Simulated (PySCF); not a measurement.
## A series of derivatives of CO[SiH](C)OC

Parent skeleton `[CH3:1][O:2][SiH:3]([CH3:4])[O:5][CH3:6]`; one hydrogen on atom 3 is replaced by X. Hydrogens on one atom are averaged.

- coordinates at the GFN2-xTB level
- σ from GIAO-PBE0/pcSseg-1
- run in PySCF 2.14
- one computed conformer, fast rotation and ring inversion assumed for equivalent nuclei, no relativistic terms, isolated molecule

Chemical shifts δ = σref − σ; $^{13}$C (186.93 ppm) and $^{29}$Si (349.16 ppm) and $^{1}$H (31.72 ppm) vs TMS; $^{17}$O (336.08 ppm) against H2O, all at this level.

Task: Give δ (ppm) for X = SSiH3, CH2F, Cl, CH2CN, CHF2, C2H5, COOCH3.

Result: 
```csv
X,SMILES,C1/C6,O2/O5,Si3,C4,H(C1)/H(C6),H(C4)
SSiH3,CO[Si](C)(OC)S[SiH3],51.9,46.5,-9.0,0.6,3.83,0.33
CH2F,CO[Si](C)(CF)OC,52.5,26.0,-22.9,-5.9,3.85,0.21
Cl,CO[Si](C)(Cl)OC,52.4,44.8,-27.8,0.6,3.85,0.15
CH2CN,CO[Si](C)(CC#N)OC,53.4,33.9,-21.9,-5.4,3.98,0.34
CHF2,CO[Si](C)(OC)C(F)F,52.8,27.6,-26.4,-6.0,3.92,0.19
C2H5,CC[Si](C)(OC)OC,52.0,22.6,-10.4,-4.4,3.79,-0.05
COOCH3,COC(=O)[Si](C)(OC)OC,53.2,26.1,-43.2,-3.3,3.97,0.05
```

Task: Which position responds most, and to which substituents?

Result: Si3: from -43.2 ppm with COOCH3 to -9.0 ppm with SSiH3.

Experimental scales use liquid or dissolved standards, which lie at an offset from isolated H2O (liquid H2O: subtract about 36 ppm).

Timing: 7 timed runs behind this (PBE0/pcSseg-1 NMR shielding; inputs of 16 to 22 atoms) took 18 s to 2.5 min of wall time each (median 52 s), on one thread of various Arm Neoverse and Intel Xeon processors. The hosts were shared with other jobs, which can slow a run.
